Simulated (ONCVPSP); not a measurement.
## Logarithmic derivatives: neptunium, ONCV

Np, optimised norm-conserving Vanderbilt (ONCV), made with ONCVPSP 4.0.1 (LDA (Perdew-Zunger), scalar-relativistic). Core [Xe] 4f14 5d10, reference 5f4 6s2 6p6 6d1 7s2. Waves: 6s+7s: rc 2.05 bohr, ncon 4, nbas 8, qcut 5.6 1/bohr, 2 projectors; 6p: rc 2.45 bohr, ncon 4, nbas 9, qcut 5.4 1/bohr, 1 projector; 6d: rc 2.75 bohr, ncon 5, nbas 8, qcut 3.3 1/bohr, 3 projectors, debl 1 Ha; 5f: rc 1.60 bohr, ncon 3, nbas 8, qcut 10.3 1/bohr, 2 projectors, debl 0.5 Ha. Local part: polynomial inside 1.00 bohr (lpopt 5, dvloc0 0 Ha). Core correction: polynomial model core, fcfact 0.55.

The phase is arctan(r·R′/R) of the radial function R(r), unwrapped; energies in Ha, scanned from -3 to 5 Ha. A pole is an energy at which the radial function vanishes at the test radius. The pseudo phase is shifted by a multiple of π to meet the all-electron one at the reference energy, and phase errors are pseudo minus all-electron; the curves can meet again beyond the range given. Levels narrower than the energy grid can be missing from the lists of poles.

Task: For each channel, where are the poles, and over which energies does the pseudopotential scatter like the atom?

Result:

| channel | radius (bohr) | reference energy (Ha) | poles, all-electron | poles, pseudo | unbroken range about the reference energy with phases within 0.05 rad | phase error 1 Ha above the reference energy (rad) |
| --- | --- | --- | --- | --- | --- | --- |
| s | 2.08 | -0.16 | -1.35 | -1.35, 4.83 | the whole range | -0.001 |
| p | 2.49 | -0.89 | -0.51, 4.03 | -0.51, 2.71 | below 0.4 | -0.020 |
| d | 2.79 | -0.09 | 0.60, 4.23 | 0.60, 4.23 | the whole range | +0.000 |
| f | 1.62 | -0.16 | 0.83 | 0.83 | below 3.5 | +0.000 |

Note: ghosts flagged at negative energy: s at -434.5 eV, p at -200.6 eV; GHOST(+) flagged for d at 49.8 eV, s at 161.2 eV. A true bound ghost makes a file unfit for plane-wave use.

Phases in the d channel:

```csv
E (Ha),all-electron,pseudo
-2.98,1.391,1.391
-2.54,1.371,1.371
-2.10,1.343,1.343
-1.66,1.299,1.299
-1.22,1.221,1.221
-0.78,1.028,1.028
-0.34,0.050,0.050
0.10,-1.278,-1.278
0.54,-1.548,-1.548
0.98,-1.688,-1.688
1.42,-1.871,-1.871
1.86,-2.546,-2.546
2.30,-4.158,-4.158
2.74,-4.488,-4.488
3.18,-4.597,-4.597
3.62,-4.656,-4.656
4.06,-4.698,-4.698
4.50,-4.734,-4.735
4.94,-4.773,-4.774
```

The phases are scanned on a grid, which can step over a narrow ghost, so a range of agreement may be shorter than given.

Cost: the ONCVPSP run behind this took 5 s of wall time on one thread (processor not recorded).
